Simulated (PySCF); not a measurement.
neopentane (C5H12), singlet, at a GFN2-xTB geometry; PySCF with CCSD/STO-3G.

This input is right and runs as meant.

Input for PySCF:
```python
from pyscf import gto, scf, cc

mol = gto.M(
    atom='''
C    -0.342155   -0.440932    1.424642
C     0.000000   -0.000000    0.000000
C     0.140297    1.523020   -0.042687
C    -1.116514   -0.436182   -0.950914
C     1.318372   -0.645907   -0.431040
H    -1.277917    0.008553    1.749940
H    -0.446243   -1.522623    1.475778
H     0.441015   -0.139505    2.116951
H     0.383913    1.856752   -1.049057
H    -0.788353    2.001456    0.260981
H     0.930579    1.853398    0.627991
H    -2.063690    0.013373   -0.660635
H    -1.232017   -1.517803   -0.934797
H    -0.891425   -0.131331   -1.970672
H     1.238762   -1.730619   -0.407259
H     2.126021   -0.347501    0.233913
H     1.579354   -0.344148   -1.443135
''',
    basis='sto-3g',
    charge=0,
    spin=0,
    verbose=4,
)

mf = scf.RHF(mol)
mf.kernel()

mycc = cc.CCSD(mf)
mycc.kernel()
print('E(CCSD) = %.10f' % mycc.e_tot)
```

It converges to -194.39373 Eh.

Edit:
```diff
     spin=0,
+    unit='Bohr',
 )
```

Q: What does the program do after this edit?

A: unit='Bohr' was typed over coordinates in ångström. The run ends without an error, but with the wrong result: -180.04657 Eh against -194.39373 Eh for the correct input (14.35 Eh). Signs: nuclear repulsion 376.57 Eh in place of 199.27 Eh.

Edit:
```diff
     charge=0,
-    spin=0,
+    spin=1,
 )
```

Q: Predict the outcome of the edited job.

A: spin was given the multiplicity 2S+1, but PySCF reads 2S. The program stops before any SCF cycle: `RuntimeError: Electron number 42 and spin 1 are not consistent`.

Edit:
```diff
     atom='''
-C    -0.342155   -0.440932    1.424642
-C     0.000000   -0.000000    0.000000
-C     0.140297    1.523020   -0.042687
-C    -1.116514   -0.436182   -0.950914
-C     1.318372   -0.645907   -0.431040
-H    -1.277917    0.008553    1.749940
-H    -0.446243   -1.522623    1.475778
-H     0.441015   -0.139505    2.116951
-H     0.383913    1.856752   -1.049057
-H    -0.788353    2.001456    0.260981
-H     0.930579    1.853398    0.627991
-H    -2.063690    0.013373   -0.660635
-H    -1.232017   -1.517803   -0.934797
-H    -0.891425   -0.131331   -1.970672
-H     1.238762   -1.730619   -0.407259
-H     2.126021   -0.347501    0.233913
-H     1.579354   -0.344148   -1.443135
+C    -0.34215524   -0.44093178    1.42464201
+C     0.00000000   -0.00000000    0.00000000
+C     0.14029710    1.52302017   -0.04268716
+C    -1.11651382   -0.43618167   -0.95091448
+C     1.31837196   -0.64590671   -0.43104038
+H    -1.27791688    0.00855262    1.74994028
+H    -0.44624317   -1.52262297    1.47577845
+H     0.44101505   -0.13950486    2.11695060
+H     0.38391316    1.85675159   -1.04905668
+H    -0.78835260    2.00145569    0.26098084
+H     0.93057933    1.85339821    0.62799115
+H    -2.06369048    0.01337275   -0.66063489
+H    -1.23201677   -1.51780284   -0.93479673
+H    -0.89142473   -0.13133135   -1.97067241
+H     1.23876228   -1.73061949   -0.40725903
+H     1.56066652   -0.55638511   -0.23155433
+H     1.57935432   -0.34414799   -1.44313471
 ''',
```

Q: Predict the outcome of the edited job.

A: Atom 16 was placed far too close to atom 5. The run ends without an error, but with the wrong result: -191.32760 Eh against -194.39373 Eh for the correct input (3.07 Eh). Signs: nuclear repulsion 207.32 Eh in place of 199.27 Eh.

Edit:
```diff
     atom='''
-C    -0.342155   -0.440932    1.424642
-C     0.000000   -0.000000    0.000000
-C     0.140297    1.523020   -0.042687
-C    -1.116514   -0.436182   -0.950914
-C     1.318372   -0.645907   -0.431040
-H    -1.277917    0.008553    1.749940
-H    -0.446243   -1.522623    1.475778
-H     0.441015   -0.139505    2.116951
-H     0.383913    1.856752   -1.049057
-H    -0.788353    2.001456    0.260981
-H     0.930579    1.853398    0.627991
-H    -2.063690    0.013373   -0.660635
-H    -1.232017   -1.517803   -0.934797
-H    -0.891425   -0.131331   -1.970672
-H     1.238762   -1.730619   -0.407259
-H     2.126021   -0.347501    0.233913
-H     1.579354   -0.344148   -1.443135
+C    -0.34215524   -0.44093178    1.42464201
+C     0.00000000   -0.00000000    0.00000000
+C     0.14029710    1.52302017   -0.04268716
+C    -1.11651382   -0.43618167   -0.95091448
+C     1.31837196   -0.64590671   -0.43104038
+H    -1.27791688    0.00855262    1.74994028
+H    -0.44624317   -1.52262297    1.47577845
+H     0.44101505   -0.13950486    2.11695060
+H     0.38391316    1.85675159   -1.04905668
+H    -0.78835260    2.00145569    0.26098084
+H     0.93057933    1.85339821    0.62799115
+H    -2.06369048    0.01337275   -0.66063489
+H    -1.23201677   -1.51780284   -0.93479673
+H    -0.89142473   -0.13133135   -1.97067241
+H     1.23876228   -1.73061949   -0.40725903
+H     2.12602050   -0.34750138    0.23391312
+H     1.57935432   -0.34414799
 ''',
```

Q: What does the program do after this edit?

A: The z coordinate of atom 17 was lost. The program stops before any SCF cycle: `ValueError: Coordinates error in H     1.57935432   -0.34414799`.
